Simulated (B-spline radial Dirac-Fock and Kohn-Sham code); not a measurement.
Magnetic form factor of the 5f shell of Es³⁺

System: einsteinium as Es³⁺, [Rn] 5f8 7s2 (an excited configuration).

Input file task.json (cfg lists n, l and occupation; rrms is the nuclear radius in fm):

```json
{"items": [{
  "Z": 99,
  "q": 3,
  "cfg": [[1, 0, 2], [2, 0, 2], [2, 1, 6], [3, 0, 2], [3, 1, 6], [3, 2, 10], [4, 0, 2], [4, 1, 6], [4, 2, 10], [4, 3, 14], [5, 0, 2], [5, 1, 6], [5, 2, 10], [5, 3, 8], [6, 0, 2], [6, 1, 6], [7, 0, 2]],
  "A": 252,
  "rrms": 5.8505,
  "do": ["scatter"],
  "s": [0.0, 0.05, 0.1, 0.15, 0.2, 0.25, 0.3, 0.35, 0.4, 0.45, 0.5, 0.6, 0.7, 0.8, 0.9, 1.0, 1.1, 1.2, 1.4, 1.6, 1.8, 2.0, 2.5, 3.0, 3.5, 4.0, 5.0, 6.0],
  "pz": [0, 0.1, 0.2, 0.3, 0.4, 0.5, 0.6, 0.8, 1.0, 1.2, 1.4, 1.6, 1.8, 2.0, 2.5, 3.0, 4.0, 5.0, 7.0, 10.0, 15.0, 20.0, 30.0, 40.0, 60.0, 100.0],
  "hv_scatter": [1000, 5000, 10000, 17479.3, 20000, 50000, 200000, 1000000]
}]}
```

Launch: `python xray_run.py task.json out`

The computed values come from a radial B-spline solver: Dirac-Fock densities. ⟨j_K⟩ is the integral of the 5f radial density with the spherical Bessel function j_K(4πsr), s = sin θ/λ.

Hund's rules give S = 3, L = 3, J = 6 for 5f8, so g = 1.500, and the dipole approximation is F = ⟨j0⟩ + C₂⟨j2⟩ with C₂ = (2 − g)/g = 0.333.

```
s (Å⁻¹)     ⟨j0⟩     ⟨j2⟩    ⟨j4⟩    ⟨j6⟩  F (dipole)
      0   1.0000   0.0000  0.0000  0.0000      1.0000
   0.05   0.9778   0.0088  0.0000  0.0000      0.9808
    0.1   0.9145   0.0335  0.0005  0.0000      0.9256
   0.15   0.8183   0.0694  0.0024  0.0001      0.8415
    0.2   0.7011   0.1101  0.0066  0.0003      0.7378
   0.25   0.5752   0.1494  0.0140  0.0009      0.6250
    0.3   0.4513   0.1825  0.0244  0.0023      0.5121
   0.35   0.3375   0.2061  0.0373  0.0046      0.4062
    0.4   0.2389   0.2192  0.0517  0.0081      0.3120
   0.45   0.1578   0.2221  0.0663  0.0127      0.2318
    0.5   0.0942   0.2162  0.0800  0.0184      0.1663
    0.6   0.0139   0.1855  0.1015  0.0318      0.0758
    0.7  -0.0193   0.1424  0.1124  0.0457      0.0282
    0.8  -0.0241   0.0988  0.1126  0.0576      0.0089
    0.9  -0.0148   0.0614  0.1045  0.0660      0.0056
      1  -0.0011   0.0329  0.0911  0.0704      0.0099
    1.1   0.0118   0.0135  0.0751  0.0708      0.0163
    1.2   0.0215   0.0019  0.0588  0.0680      0.0222
    1.4   0.0298  -0.0050  0.0306  0.0559      0.0281
    1.6   0.0270  -0.0009  0.0118  0.0405      0.0267
```

Radial moments of the shell: ⟨r²⟩ = 1.217, ⟨r⁴⟩ = 2.661, ⟨r⁶⟩ = 9.829 in powers of bohr.
